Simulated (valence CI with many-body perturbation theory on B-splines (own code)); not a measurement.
# E1 transitions of Bk XCIII

Calculated by relativistic CI+MBPT: three valence electrons over a frozen Dirac-Fock core [He], a basis of 11 s, 11 p, 10 d, 8 f, 5 g, 2 h functions for each j, with the one-electron correlation potential Σ1 (screened to all orders), the two-electron term Σ2, the three-electron term Σ3, Breit, model QED; selected single and double excitations, second order for the rest, scaled by the run's own slope (own B-spline code, finite nucleus).

No measured spectrum was set against this ion. As an estimate, large intervals hold to a few tenths of a per cent, small ones and those within an open d or f shell to about a per cent.

Lines 201 to 250 of 559 in falling wavelength, among levels below 2388.8 Ry, chosen from the strongest by gf and those to the six lowest levels. Wavelengths and rates use the calculated energies. Electric multipoles are in the length gauge, E1 and E2 with the static RPA response of the core. Weak lines are less certain than strong ones. Lines between different terms over intervals too small for the method are left out, as are lines whose strength nearly cancels. The highest levels of a list are the least certain.

Levels are named by their leading jj configuration (3d3/2^4 stands for four electrons in 3d with j = 3/2), which in mixed levels can hold well under half, so a name can repeat and another be missing. Letters in brackets count levels of one name in rising energy.

| λ vac (nm) | Upper | Lower | A (s⁻¹) | S (a.u.) |
| --- | --- | --- | --- | --- |
| 0.4321 | (2s 2p1/2 5f5/2) J=5/2 [b] | (2s 2p1/2 4d3/2) J=5/2 | 3.00e+13 | 7.18e-03 |
| 0.4301 | (2p1/2^2 5d5/2) J=5/2 | (2p1/2^2 4p3/2) J=3/2 | 1.04e+14 | 2.46e-02 |
| 0.4296 | (2s 2p1/2 5d5/2) J=3/2 | (2s 2p1/2 4p3/2) J=1/2 | 7.80e+13 | 1.22e-02 |
| 0.4296 | (2s 2p1/2 5d5/2) J=7/2 | (2s 2p1/2 4p3/2) J=5/2 | 1.04e+14 | 3.26e-02 |
| 0.4295 | (2s 2p1/2 5d5/2) J=5/2 [b] | (2s 2p1/2 4p3/2) J=3/2 [b] | 8.81e+13 | 2.07e-02 |
| 0.4295 | (2s 2p1/2 5d5/2) J=5/2 [a] | (2s 2p1/2 4p3/2) J=3/2 [a] | 1.04e+14 | 2.44e-02 |
| 0.4294 | (2s 2p1/2 5d5/2) J=3/2 | (2s 2p1/2 4p3/2) J=3/2 [b] | 2.43e+13 | 3.80e-03 |
| 0.4293 | (2s 2p1/2 5d5/2) J=5/2 [b] | (2s 2p1/2 4p3/2) J=5/2 | 1.59e+13 | 3.73e-03 |
| 0.4290 | (2s^2 5d5/2) J=5/2 | (2s^2 4p3/2) J=3/2 | 1.04e+14 | 2.43e-02 |
| 0.3931 | (2s 2p1/2 5p1/2) J=3/2 | (2s 2p1/2 4s) J=1/2 [b] | 3.08e+13 | 3.69e-03 |
| 0.3923 | (2p1/2^2 5p1/2) J=1/2 | (2p1/2^2 4s) J=1/2 | 7.08e+13 | 4.22e-03 |
| 0.3916 | (2s 2p1/2 5p1/2) J=1/2 [a] | (2s 2p1/2 4s) J=1/2 [a] | 7.01e+13 | 4.15e-03 |
| 0.3916 | (2s 2p1/2 5p1/2) J=3/2 | (2s 2p1/2 4s) J=3/2 | 3.94e+13 | 4.67e-03 |
| 0.3909 | (2s^2 5p1/2) J=1/2 | (2s^2 4s) J=1/2 | 7.20e+13 | 4.25e-03 |
| 0.3905 | (2s 2p1/2 5p1/2) J=1/2 [b] | (2s 2p1/2 4s) J=3/2 | 6.22e+13 | 3.66e-03 |
| 0.3597 | (2s 2p1/2 5d3/2) J=3/2 [b] | (2s 2p1/2 4p1/2) J=1/2 [b] | 3.25e+13 | 2.99e-03 |
| 0.3596 | (2s 2p1/2 5d3/2) J=1/2 | (2s 2p1/2 4p1/2) J=1/2 [b] | 4.96e+13 | 2.28e-03 |
| 0.3589 | (2p1/2^2 5d3/2) J=3/2 | (2p1/2^2 4p1/2) J=1/2 | 4.48e+13 | 4.09e-03 |
| 0.3583 | (2s 2p1/2 5d3/2) J=3/2 [a] | (2s 2p1/2 4p1/2) J=1/2 [a] | 5.00e+13 | 4.54e-03 |
| 0.3582 | (2s^2 5d3/2) J=3/2 | (2s^2 4p1/2) J=1/2 | 5.81e+13 | 5.27e-03 |
| 0.3580 | (2s 2p1/2 5d3/2) J=5/2 | (2s 2p1/2 4p1/2) J=3/2 | 5.95e+13 | 8.08e-03 |
| 0.3577 | (2s 2p1/2 5d3/2) J=3/2 [b] | (2s 2p1/2 4p1/2) J=3/2 | 2.60e+13 | 2.35e-03 |
| 0.3543 | (2s 2p1/2 5p3/2) J=5/2 | (2s 2p1/2 4s) J=3/2 | 2.21e+13 | 2.92e-03 |
| 0.2335 | (2p1/2^2 4s) J=1/2 | (2p1/2^2 3p3/2) J=3/2 | 1.46e+14 | 1.83e-03 |
| 0.2332 | (2s 2p1/2 4p1/2) J=3/2 | (2s 2p1/2 3d3/2) J=5/2 | 7.17e+13 | 1.79e-03 |
| 0.2328 | (2s 2p1/2 4s) J=3/2 | (2s 2p1/2 3p3/2) J=3/2 [b] | 6.01e+13 | 1.50e-03 |
| 0.2325 | (2s 2p1/2 4s) J=1/2 [a] | (2s 2p1/2 3p3/2) J=3/2 [a] | 2.66e+14 | 3.30e-03 |
| 0.2324 | (2s 2p1/2 4s) J=1/2 [b] | (2s 2p1/2 3p3/2) J=1/2 | 1.20e+14 | 1.49e-03 |
| 0.2324 | (2s 2p1/2 4s) J=3/2 | (2s 2p1/2 3p3/2) J=5/2 | 1.99e+14 | 4.92e-03 |
| 0.2322 | (2s 2p1/2 4s) J=1/2 [b] | (2s 2p1/2 3p3/2) J=3/2 [b] | 1.55e+14 | 1.92e-03 |
| 0.2322 | (2s^2 4s) J=1/2 | (2s^2 3p3/2) J=3/2 | 2.80e+14 | 3.46e-03 |
| 0.2318 | (2p1/2^2 4s) J=1/2 | (2s 2p1/2 3d5/2) J=3/2 | 1.15e+14 | 1.42e-03 |
| 0.2192 | (2s 2p3/2^2) J=5/2 | (2s^2 2p3/2) J=3/2 | 5.07e+13 | 1.58e-03 |
| 0.2184 | (2p3/2^2 3s) J=5/2 | (2s 2p3/2 3s) J=3/2 [b] | 1.32e+14 | 4.08e-03 |
| 0.2181 | (2p3/2^2 3p1/2) J=5/2 | (2s 2p3/2 3p1/2) J=3/2 [b] | 1.53e+14 | 4.69e-03 |
| 0.2181 | (2p3/2^2 3p1/2) J=3/2 | (2s 2p3/2 3p1/2) J=1/2 | 1.29e+14 | 2.64e-03 |
| 0.2177 | (2p1/2 2p3/2^2) J=3/2 | (2s 2p1/2 2p3/2) J=1/2 | 1.30e+14 | 2.65e-03 |
| 0.2177 | (2p1/2 2p3/2^2) J=3/2 | (2s 2p1/2 2p3/2) J=3/2 [b] | 1.56e+13 | 3.18e-04 |
| 0.2172 | (2p3/2^2 3s) J=3/2 | (2s 2p3/2 3s) J=1/2 | 1.28e+14 | 2.59e-03 |
| 0.2169 | (2p1/2 2p3/2^2) J=5/2 | (2s 2p1/2 2p3/2) J=3/2 [b] | 1.61e+14 | 4.86e-03 |
| 0.2165 | (2p1/2 2p3/2 3p3/2) J=3/2 [a] | (2s 2p1/2 3p3/2) J=3/2 [b] | 7.89e+13 | 1.58e-03 |
| 0.2160 | (2p1/2 2p3/2 3p3/2) J=7/2 | (2s 2p1/2 3p3/2) J=5/2 | 1.46e+14 | 5.82e-03 |
| 0.2160 | (2p1/2 2p3/2 3s) J=3/2 [b] | (2s 2p1/2 3s) J=1/2 [b] | 1.21e+14 | 2.41e-03 |
| 0.2160 | (2p3/2^3) J=3/2 | (2s 2p3/2^2) J=3/2 | 3.22e+14 | 6.41e-03 |
| 0.2160 | (2p3/2^3) J=3/2 | (2s 2p3/2^2) J=1/2 | 7.79e+13 | 1.55e-03 |
| 0.2159 | (2p1/2 2p3/2 3d5/2) J=9/2 | (2s 2p1/2 3d5/2) J=7/2 | 5.68e+13 | 2.82e-03 |
| 0.2158 | (2s 2p1/2 4f5/2) J=5/2 [a] | (2s 2p1/2 3d5/2) J=5/2 [b] | 6.63e+13 | 1.97e-03 |
| 0.2158 | (2p1/2 2p3/2 3d3/2) J=5/2 [a] | (2s 2p1/2 3d3/2) J=5/2 | 8.49e+13 | 2.52e-03 |
| 0.2155 | (2p1/2 2p3/2 3p1/2) J=3/2 [a] | (2s 2p1/2 3p1/2) J=3/2 | 7.27e+13 | 1.44e-03 |
| 0.2153 | (2s 2p3/2 3d5/2) J=7/2 [b] | (2s^2 3d5/2) J=5/2 | 5.66e+13 | 2.23e-03 |

Timing: the calculation behind this took 1.8 min of wall time on one thread of Intel Xeon Platinum 8259CL (Skylake/Cascade Lake). The host was shared with other jobs.
